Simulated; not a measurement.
C₁₀HCo₃O₉ (relaxed from a model of Co3(CO)9(mu3-CH), whose bonding it doesn't keep). Charge 0, multiplicity 1. Geometry PBE-D4/def2-SVP.

```xyz
23

C    -1.140    0.545   -0.008
H    -2.135    1.022   -0.015
Co   -0.616   -1.283   -0.080
C    -2.280   -1.867   -0.155
O    -3.371   -2.249   -0.203
C     0.398   -2.772   -0.123
O     1.030   -3.738   -0.153
C    -0.283   -0.973   -1.980
O    -0.393   -1.503   -3.019
Co    0.342    0.702   -1.192
C     1.090    1.935    0.125
O     1.699    2.933    0.190
C    -0.481    1.853   -2.247
O    -1.020    2.607   -2.939
C     1.968    0.471   -1.934
O     3.006    0.336   -2.422
Co    0.268    0.585    1.272
C    -0.622    1.632    2.379
O    -1.206    2.318    3.104
C    -0.393   -1.159    1.857
O    -0.560   -1.785    2.832
C     1.847    0.285    2.087
O     2.853    0.105    2.625
```

Single mean-field runs in def2-TZVP are fitted with def2-universal-jkfit. The restricted singlet is unstable towards broken spin symmetry in Hartree–Fock (as tested in another run); at HF/STO-3G, PBE-D4/def2-SVP, PBE0-D4/def2-SVP, PBE0-D4/def2-TZVP and others this wasn't settled.

Task: Estimate the orbital energies around the gap (eV) with HF/STO-3G, PBE-D4/def2-SVP, PBE0-D4/def2-SVP, PBE0-D4/def2-TZVP, ωB97M-V/def2-TZVP.

Result: 
```csv
orbital,HF/STO-3G,PBE-D4/def2-SVP,PBE0-D4/def2-SVP,PBE0-D4/def2-TZVP,ωB97M-V/def2-TZVP
HOMO−5,-8.97,-6.83,-7.98,-8.13,-10.32
HOMO−4,-5.71,-6.83,-7.95,-8.08,-10.08
HOMO−3,-5.68,-6.71,-7.94,-8.07,-10.07
HOMO−2,-4.72,-6.51,-7.79,-7.94,-10.02
HOMO−1,-3.45,-6.10,-7.15,-7.29,-9.27
HOMO,-2.79,-6.09,-7.14,-7.29,-9.27
LUMO,2.43,-3.59,-2.95,-3.05,-0.98
LUMO+1,4.20,-2.97,-1.93,-2.07,0.22
LUMO+2,4.83,-2.97,-1.93,-2.06,0.22
LUMO+3,5.36,-2.42,-1.49,-1.58,0.73
LUMO+4,5.54,-2.41,-1.49,-1.58,0.74
LUMO+5,5.80,-2.41,-1.35,-1.51,0.74
```

Timing: 5 timed runs behind this (inputs of 23 atoms) took 4.7 to 13 s of wall time each (median 7.5 s), on one NVIDIA H100 GPU, with 2 threads of AMD EPYC 7R13. For example: PBE0-D4/def2-TZVP single point, 4.7 s; PBE-D4/def2-SVP single point, 5 s; PBE0-D4/def2-SVP single point, 7.5 s; wB97M-V/def2-TZVP single point, 13 s. Each time covers all that its run computed. The hosts and some GPUs were shared, so the times are rough. The program was a development build.
